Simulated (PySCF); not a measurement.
Several orderings of computed values.

All species are isolated and taken at one optimised geometry, non-relativistic unless stated. Electronic properties by PySCF.

The conformers computed, where there is a choice (atom-mapped SMILES and torsion angles):
- `[CH2:1]=[CH:2][P:3]([SiH3:4])[C:5]([CH3:6])=[O:7]`: C1–C2–P3–Si4 -81°, C2–P3–C5–C6 180°
- `[F:1][CH2:2][C:3]1=[CH:4][CH2:5]1`: F1–C2–C3–C4 0°
- `[CH3:1][S:2][SiH2:3][n:4]1[cH:5][cH:6][cH:7][cH:8]1`: C1–S2–Si3–N4 -55°, S2–Si3–N4–C5 -32°
- `[CH3:1][C:2](=[O:3])[O:4][SiH2:5][F:6]`: C1–C2–O4–Si5 180°, C2–O4–Si5–F6 180°
- `[H]/[N:4]=[C:3](/[C:2]#[CH:1])[CH2:5][CH2:6][S:7][SiH3:8]`: C2–C3–C5–C6 178°, C3–C5–C6–S7 177°, C5–C6–S7–Si8 72°
- `[CH2:1]=[C:2]=[CH:3][CH2:4][F:5]`: C2–C3–C4–F5 -125°

Question: Rank by HOMO energy, highest first (wB97X-D/def2-SVPD at GFN2-xTB geometries).
A. `FCC1=CC1`
B. `C#C[C@H](C)F`
C. `FC=C1CC1`
D. `C=C1C[C@@H]1F`
E. `C=CP([SiH3])C(C)=O`

Answer: E (-8.62 eV), A (-9.08 eV), C (-9.23 eV), D (-9.84 eV), B (-10.09 eV).

Question: By how much do the two ends of that ranking differ?

Answer: By 1.47 eV, between `C=CP([SiH3])C(C)=O` and `C#C[C@H](C)F`.

Question: Rank by lowest singlet excitation, highest first (TDDFT wB97X-D/def2-SVPD at GFN2-xTB geometries).
A. `FCC1=CC1`
B. `C#C[C@H](C)F`
C. `FC=C1CC1`
D. `C=CP([SiH3])C(C)=O`
E. `C=C1C[C@@H]1F`

Answer: C (7.27 eV), A (6.52 eV), B (6.35 eV), E (6.22 eV), D (4.00 eV).

Question: Rank by electronic spatial extent ⟨r²⟩ about the centre of nuclear charge, lowest first (wB97X-D/def2-SVPD at GFN2-xTB geometries).
A. `FC1=CCC1`
B. `C=C1C[C@@H]1F`
C. `FCC1=CC1`
D. `C=CP([SiH3])C(C)=O`
E. `C#C[C@H](C)F`

Answer: A (370 bohr²), B (398 bohr²), E (429 bohr²), C (444 bohr²), D (1219 bohr²).

Question: Rank by HOMO–LUMO gap, highest first (wB97X-D/def2-SVPD at GFN2-xTB geometries).
A. `FC1=CCC1`
B. `C#C[C@H](C)F`
C. `FCC1=CC1`
D. `C=CP([SiH3])C(C)=O`
E. `C=C1C[C@@H]1F`
F. `C1CC1=CF`

Answer: B (12.13 eV), A (11.54 eV), F (11.30 eV), E (11.11 eV), C (10.97 eV), D (9.22 eV).

Question: Give the two extremes of that set in kcal/mol.

Answer: `C=CP([SiH3])C(C)=O`: 213 kcal/mol; `C#C[C@H](C)F`: 280 kcal/mol.

Question: Rank by lowest triplet excitation (Tamm–Dancoff), highest first (TDA wB97X-D/def2-SVPD at GFN2-xTB geometries).
A. `C=C1C[C@@H]1F`
B. `FCC1=CC1`
C. `FC=C1CC1`
D. `C#C[C@H](C)F`
E. `C=CP([SiH3])C(C)=O`

Answer: D (5.48 eV), C (4.57 eV), A (4.41 eV), B (4.24 eV), E (3.50 eV).

Question: By how much do the two ends of that ranking differ?

Answer: By 1.98 eV, between `C#C[C@H](C)F` and `C=CP([SiH3])C(C)=O`.

Question: Rank by smallest rotational constant, lowest first (GFN2-xTB).
A. `FCC1=CC1`
B. `C([C@H](C)F)#C`
C. `C=C=CCF`
D. `[H]/N=C(/C#C)CCS[SiH3]`
E. `CC(=O)O[SiH2]F`
F. `C=CP([SiH3])C(C)=O`
G. `C=C1C[C@@H]1F`
H. `CS[SiH2]n1cccc1`

Answer: D (0.540 GHz), H (0.800 GHz), F (1.050 GHz), E (1.368 GHz), C (2.235 GHz), A (2.723 GHz), B (2.943 GHz), G (3.260 GHz).

Question: By how much do the two ends of that ranking differ?

Answer: By 2.720 GHz, between `C=C1C[C@@H]1F` and `[H]/N=C(/C#C)CCS[SiH3]`.

Time and hardware: 10 timed runs behind this (inputs of 10 to 17 atoms) took 9.2 s to 1.7 min of wall time each (median 26 s), on one thread of various Arm Neoverse and Intel Xeon processors (where recorded). Some hosts were shared with other jobs, which can slow a run.
